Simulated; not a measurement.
Valence configurations of Po2+. Calculated with a radial shooting solver on a logarithmic mesh with Libxc functionals: Dirac Kohn-Sham, BLYP, spin-unpolarised, spherical densities, finite nucleus; open shells are shared between the two j in proportion to 2j + 1; Fermi nuclear charge, rms radius 5.5628 fm. Energies are relative to [Hg] 6p2; eigenvalues in eV.

| valence | E (eV) | e(4f5/2) | e(4f7/2) | e(5d3/2) | e(5d5/2) | e(6p1/2) |
|---|---|---|---|---|---|---|
| [Hg] 6p2 | 0.000 | -193.99 | -188.01 | -53.164 | -49.694 | -23.450 |
| [Xe] 4f14 5d10 6s1 6p3 | 12.585 | -195.73 | -189.75 | -54.747 | -51.256 | -24.293 |
| [Xe] 4f13 5d10 6s2 6p3 | 179.01 | -215.44 | -209.30 | -60.418 | -56.611 | -25.480 |
| [Xe] 4f14 5d9.5 6s2 6p2.5 | 15.306 | -197.38 | -191.40 | -55.681 | -52.140 | -24.354 |
| [Xe] 4f13.5 5d10 6s2 6p2.5 | 87.052 | -204.64 | -198.58 | -56.769 | -53.130 | -24.469 |
| [Xe] 4f14 5d10 6p4 | 25.428 | -197.42 | -191.44 | -56.279 | -52.767 | -25.100 |
| [Xe] 4f14 5d8 6s2 6p4 | 66.290 | -207.62 | -201.63 | -63.129 | -59.375 | -26.967 |
| [Xe] 4f14 5d9 6s2 6p3 | 31.457 | -200.79 | -194.80 | -58.180 | -54.568 | -25.240 |
| [Xe] 4f13 5d10 6s1.5 6p3.5 | 185.75 | -216.29 | -210.15 | -61.188 | -57.372 | -25.886 |

NIST lists [Hg] 6p2 as the ground configuration; this level of theory agrees among the configurations tried. The energies are those of spherical spin-averaged densities, not of single terms.

Cost: 9 timed runs behind this needed 0.18 to 0.19 s of wall time each (median 0.19 s), on one thread (processor not recorded).
